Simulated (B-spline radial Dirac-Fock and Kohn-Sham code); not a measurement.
# Electron momentum distribution of Bk²²⁺: Compton profiles

System: the Bk²²⁺ ion, configuration [Xe] 4f14 5d7.

Method: the impulse approximation on relativistic Hartree-Fock (Dirac-Fock) wave functions, averaged over the configuration. Computed with a radial atomic solver. pz is in atomic units of momentum; subshell profiles are per electron, for a selection of subshells; open shells are spread over both j values by their weights.

```
  pz  J total   J 3d5/2   J 4p1/2   J 5s1/2   J 5d5/2
   0    4.490    0.0236    0.0657     0.199     0.115
0.39    4.474    0.0236    0.0657     0.193     0.115
0.55    4.458    0.0236    0.0657     0.186     0.115
0.78    4.424    0.0236    0.0657     0.174     0.115
 1.1    4.356    0.0236    0.0656     0.152     0.115
 1.5    4.231    0.0236    0.0654     0.120     0.114
 2.2    3.905    0.0236    0.0644    0.0701     0.107
   3    3.409    0.0236    0.0618    0.0358    0.0866
 4.3    2.641    0.0236    0.0533    0.0244    0.0406
   6    2.040    0.0235    0.0366    0.0199    0.0102
 8.5    1.454    0.0229    0.0149   0.00559   0.00697
  12   0.8582    0.0207   0.00511   0.00322   0.00299
  17   0.4604    0.0150   0.00441   0.00124  0.000589
  24   0.2284   0.00729   0.00156  0.000312  0.000487
  33   0.1091   0.00230  0.000319  0.000231  0.000212
  47  0.04352  0.000364  0.000256  4.00e-05  3.61e-05
  66  0.01714  3.86e-05  0.000130  9.50e-06  3.78e-06
```

J(0) = 4.490. The 5p3/2 subshell gives the largest part, 13 %.

Mean momentum ⟨p⟩ by subshell (a.u.): 1s1/2 124, 2s1/2 43.9, 2p1/2 56.7, 2p3/2 44.0, 3s1/2 21.5, 3p1/2 25.6, 3p3/2 21.8, 3d3/2 26.2, 3d5/2 25.1, 4s1/2 11.6, 4p1/2 13.1, 4p3/2 11.6, 4d3/2 13.0, 4d5/2 12.6, 4f5/2 13.9, 4f7/2 13.7, 5s1/2 6.22, 5p1/2 6.76, 5p3/2 6.14, 5d3/2 6.55, 5d5/2 6.38.
